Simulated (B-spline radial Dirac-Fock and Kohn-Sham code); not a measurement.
Characteristic X-ray lines: Md

System: the free mendelevium atom in the configuration [Rn] 5f13 6d2 (an excited configuration).

Input of the calculation (task.json; shells as n, l, electrons):

```json
{"items": [{
  "Z": 101,
  "q": 0,
  "cfg": [[1, 0, 2], [2, 0, 2], [2, 1, 6], [3, 0, 2], [3, 1, 6], [3, 2, 10], [4, 0, 2], [4, 1, 6], [4, 2, 10], [4, 3, 14], [5, 0, 2], [5, 1, 6], [5, 2, 10], [5, 3, 13], [6, 0, 2], [6, 1, 6], [6, 2, 2]],
  "A": 258,
  "rrms": 5.8921,
  "do": ["binding"]
}]}
```

Run with: `python xray_run.py task.json out`

Model: multi-electron Dirac-Fock with separately optimised hole states, Breit and Lamb-shift corrections added in first order. Program: a radial finite-basis atomic code. A line energy is the difference of two single-hole energies; the list is a selection of electric-dipole transitions between resolved j subshells. The model has no electron correlation.

```csv
line,energy (eV),wavelength (Å)
K-P3,145499.3,0.085213
K-P2,145483.3,0.085222
K-O3,145234.4,0.085368
K-O2,145132.6,0.085428
K-N3,144093.3,0.086044
K-N2,143695.7,0.086282
K-M3,139959.4,0.088586
K-M2,138513.0,0.089511
K-L3,124166.5,0.099853
K-L2,118083.9,0.10500
L1-P3,28374.6,0.43695
L1-P2,28358.6,0.43720
```
